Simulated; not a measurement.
Total energies of C2H9FNOScSi, SMILES `C[N](C)[Sc]([F])[O][SiH3]`.

```csv
atom,x (Å),y (Å),z (Å)
C1,-0.1098,-2.5702,-0.8165
N2,-0.1986,-1.1910,-0.3997
C3,-1.5547,-0.6991,-0.4420
Sc4,1.3507,-0.1152,0.1586
F5,3.0164,-0.9424,0.1411
O6,1.0122,1.6862,0.6707
Si7,0.7100,3.2231,1.1066
H8,-0.7115,-3.2297,-0.1733
H9,-0.4700,-2.7085,-1.8468
H10,0.9247,-2.9253,-0.7778
H11,-1.9776,-0.7567,-1.4561
H12,-1.6015,0.3466,-0.1230
H13,-2.2188,-1.2779,0.2172
H14,-0.7444,3.5260,0.9812
H15,1.4590,4.1747,0.2388
H16,1.1139,3.4594,2.5210
```

Charge 0, multiplicity 1. Correlated methods include outer-core shells of Sc, which these sets cover unevenly. Scalar relativity is left out up to krypton. All single points use the PBE0-D4/def2-TZVP geometry. It is one conformer, not always the lowest. Basis def2-TZVPP, the Gaussian-basis code of the program.

RPA on PBE orbitals: Hartree–Fock energy of these orbitals -1358.67171 Eh, correlation -2.39288 Eh (frozen core).

```tsv
functional	energy without D4 (Eh)	D4 term (kJ/mol)
PBE	-1361.27903	-33.6
BLYP	-1361.94184	-71.9
r2SCAN	-1361.79289	-9.0
B97M-V	-1361.67416	–
B3LYP	-1362.05979	-53.5
r2SCAN0	-1361.73014	-10.6
HSE06 (plane-wave form)	-1361.32092	-27.0
BHLYP	-1361.83907	-42.1
ωB97M-V	-1361.81979	–
B2PLYP	-1361.51134	–
```

(1) Give the same for LDA (SPW92), revPBE, PBE0, r2SCANh, CAM-B3LYP, LC-ωPBE, ωB97X-V, PBE-QIDH. (Estimate.)

B3LYP takes the VWN-RPA correlation (the form of Gaussian; ORCA's B3LYP/G). HSE06 is the plane-wave form, built on full-range PBE exchange. The double hybrids freeze the cores in their second-order part.

Answers

(1) The calculation gave: 
| functional | energy without D4 (Eh) | D4 term (kJ/mol) |
| --- | --- | --- |
| LDA (SPW92) | -1356.51746 | – |
| revPBE | -1361.74080 | -98.7 |
| PBE0 | -1361.35141 | -28.8 |
| r2SCANh | -1361.76658 | -9.6 |
| CAM-B3LYP | -1361.93188 | -29.5 |
| LC-ωPBE | -1361.56670 | – |
| ωB97X-V | -1361.75564 | – |
| PBE-QIDH | -1361.12221 | – |

LC-ωPBE has ω = 0.4 bohr⁻¹.

Wall times of runs on this molecule (16 atoms): LC-wPBE/def2-TZVPP single point, 4.4 s; PBE0-D4/def2-TZVPP single point, 5.5 s; wB97M-V/def2-TZVPP single point, 5.5 s; B97M-V/def2-TZVPP single point, 7.5 s; PBE0-D4/def2-TZVP relaxation, 2.5 min; PBE0-D4/def2-TZVP vibrational analysis, 3.4 min. They ran on one NVIDIA H100 GPU, with 2 threads of AMD EPYC 7R13. The hosts and some GPUs were shared, and the program was a development build.
